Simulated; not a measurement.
The gradient vanishes at this geometry of [NbH6]− (point group D2d).

```xyz
7

Nb     0.0000     0.0000     0.0000
H     -0.8412     0.0000     1.5808
H     -0.8412     0.0000    -1.5808
H      1.8785     0.0000     0.0000
H      0.8412     1.5808     0.0000
H     -1.8785     0.0000     0.0000
H      0.8412    -1.5808     0.0000
```
Charge -1, spin multiplicity 1.

Minimum or saddle, according to PBE-D3(BJ)/def2-TZVPD with def2 ECPs, restricted?

Saddle of order 2, 420i, 420i cm⁻¹. Vibrational wavenumbers (cm⁻¹): 420i, 420i, 250, 250, 522, 735, 767, 863, 863, 1306, 1553, 1652, 1684, 1684, 1733. The lowest imaginary mode moves mainly H4, H5, H7. Stepping along the imaginary modes and relaxing lowers the energy by 18.6 kcal/mol: the bonds are kept, in a shape that is six-coordinate with largest angles of 123° and 123° (that point against this one: H–Nb 1.78/1.86 against 1.79/1.88 Å; sorted bond angles differing by up to 57°), and the point group is then C5v (minimum). The finite-difference Hessian keeps the D3 coordination weights fixed. Another start of this set ends 0.31 kcal/mol lower than the final point (six-coordinate with largest angles of 124° and 124°; that end against this one: H–Nb 1.76/1.83 against 1.78/1.86 Å; sorted bond angles differing by up to 41°; C3v).
